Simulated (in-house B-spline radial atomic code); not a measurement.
Settings and results of a run for Sg⁷⁺ (an excited or competing configuration). Level of theory: Dirac-Hartree-Fock, average of configuration, Fermi nucleus of rms radius 5.96664 fm; calculated with an all-electron radial atomic-structure program (B-spline basis).

Command:
```bash
python run_scf.py task.json out
```
Settings (nuclear radius in fm, mass in u):
```
Z                106
configuration    [Xe] 4f14 5d9 5f13 5g1 6s2 6p6
hamiltonian      dirac
method           hf
spin_polarised   False
nucleus          fermi
rms_radius       5.96664
atomic_mass      269.12849
speed_of_light   137.035999084
```

Output (hartree, bohr):
```
 radial grid: 67 intervals, B-splines of order 8, outer radius 24.9351 bohr

 iter        energy (Eh)    residual
    1      -40660.518329    3.22e+00
    2      -40687.616121    9.13e-01
    3      -40702.338160    1.95e-01
    4      -40703.070000    6.02e-02
    5      -40703.130384    1.64e-02
    6      -40703.134082    3.39e-03
    7      -40703.134247    7.96e-04
    8      -40703.134263    1.64e-04
    9      -40703.134264    3.41e-06
   10      -40703.134264    4.49e-07

 total energy                    -40703.13426
 kinetic                           54856.9387
 electron-nucleus                -109349.1901
 electron-electron                 13789.1172

 first-order corrections (not in the total)
   Gaunt                            71.4223
   retardation                      -7.3498
   frequency dependence             -1.9864
   self-energy                      65.0934
   Uehling                         -20.7931
   Wichmann-Kroll                    1.2680
   recoil                            0.0428

 orbital      occ     eigenvalue          <r>       <r^2>       <1/r>     <1/r^2>     <1/r^3>       r_max    small
 1s1/2      2.000     -6108.1500    0.0108775 0.000170398      162.55     82414.1           -    0.006084  1.79e-01
 2s1/2      2.000     -1220.1850    0.0446891  0.00244475     42.6802     15191.3           -     0.03843  4.35e-02
 2p1/2      2.000     -1182.7325    0.0352881  0.00161812     42.8609     5249.86           -     0.02602  4.39e-02
 2p3/2      4.000      -889.5811    0.0475907  0.00276662     26.9015     1000.58       59767     0.03694  3.45e-02
 3s1/2      2.000      -328.3819     0.117505   0.0159883      15.175     3682.81           -      0.1097  1.52e-02
 3p1/2      2.000      -310.9768     0.109346   0.0141209     15.1248     1342.82           -      0.1005  1.52e-02
 3p3/2      4.000      -240.4392     0.131208   0.0200755     10.8929     261.365       15854      0.1217  1.25e-02
 3d3/2      4.000      -213.8047     0.112351   0.0148318     10.7725      147.48     2846.31     0.09261  1.23e-02
 3d5/2      6.000      -201.0243     0.118485   0.0163684     10.0668      124.72     1990.75     0.09799  1.17e-02
 4s1/2      2.000       -95.5638     0.252692   0.0722761     6.47527     1049.24           -      0.2431  5.80e-03
 4p1/2      2.000       -87.2754     0.248999   0.0707816     6.37621     381.273           -       0.238  5.71e-03
 4p3/2      4.000       -67.4287     0.288713   0.0947842     4.96729     76.8751     4548.39      0.2768  4.71e-03
 4d3/2      4.000       -54.5351     0.281525   0.0913376     4.78501     42.1041      790.07      0.2633  4.46e-03
 4d5/2      6.000       -51.1341     0.292687   0.0984941     4.53474     35.7521     534.983      0.2738  4.23e-03
 5s1/2      2.000       -26.9737     0.508624    0.289297     2.94373     296.134           -      0.4898  2.07e-03
 5p1/2      2.000       -23.3252     0.520627    0.304498      2.8351      104.09           -      0.4971  1.96e-03
 5p3/2      4.000       -17.9252     0.599672    0.403459     2.30457     21.3125      1205.8      0.5708  1.58e-03
 4f5/2      6.000       -34.2033     0.273126   0.0862849     4.30351     22.2284     141.878      0.2262  3.86e-03
 4f7/2      8.000       -33.2393     0.278359   0.0894683     4.21021     21.1612      130.01      0.2307  3.77e-03
 5d3/2      3.600       -12.5885     0.643716    0.469717     2.09664     10.7779     186.605      0.5969  1.35e-03
 5d5/2      5.400       -11.7775     0.668923    0.506865     1.99704     9.14265     123.996      0.6193  1.27e-03
 5f5/2      5.571        -5.4753        0.802    0.746766     1.61378     4.36137     22.9652       0.686  8.69e-04
 5f7/2      7.429        -5.3217     0.819394     0.77952     1.57544     4.11734     20.6648      0.6992  8.36e-04
 5g7/2      0.444        -1.3216      3.14056     10.9954    0.365346    0.162743    0.101069       2.888  4.67e-05
 5g9/2      0.556        -1.3235      3.13023     10.9289    0.366788    0.164081      0.1021       2.878  4.70e-05
 6s1/2      2.000        -7.5814      1.05361     1.23497     1.30844     70.9132           -      0.9909  5.95e-04
 6p1/2      2.000        -6.2159      1.12054     1.40041     1.21961     23.4909           -       1.045  5.32e-04
 6p3/2      4.000        -5.0188      1.30563     1.89538     1.00133     4.67426     247.467       1.216  3.96e-04
```

Run time, properties included: 1.5 s on 1 thread of Intel(R) Xeon(R) 6975P-C (shared host).

For the Dirac Hamiltonian the kinetic term is c α·p + (β - 1)c².
